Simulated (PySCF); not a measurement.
Someone proposes this structure and relaxes it. PtH2, multiplicity 5.

```xyz
3

Pt    -0.0456     0.0048    -0.2756
H      1.6417     0.0414     0.1425
H     -1.5960    -0.0463     0.1331
```
Charge 0, spin multiplicity 5.

Question: Where does a relaxation with PBE0-D3(BJ)/def2-SVP with def2 ECPs, unrestricted, density fitting in PySCF 2.14.0 take it?

Answer: Both Pt–H bonds stay intact and the molecule bends further, to a C2v shape about 18 kcal/mol below the start. All of this is for the quintet, which is not the ground spin state of PtH2. The optimiser reports convergence, but the SCF then moved to another state, on which the largest gradient component is 0.0045 Eh/bohr. The end point is not a stationary point of that state (7 evaluations).
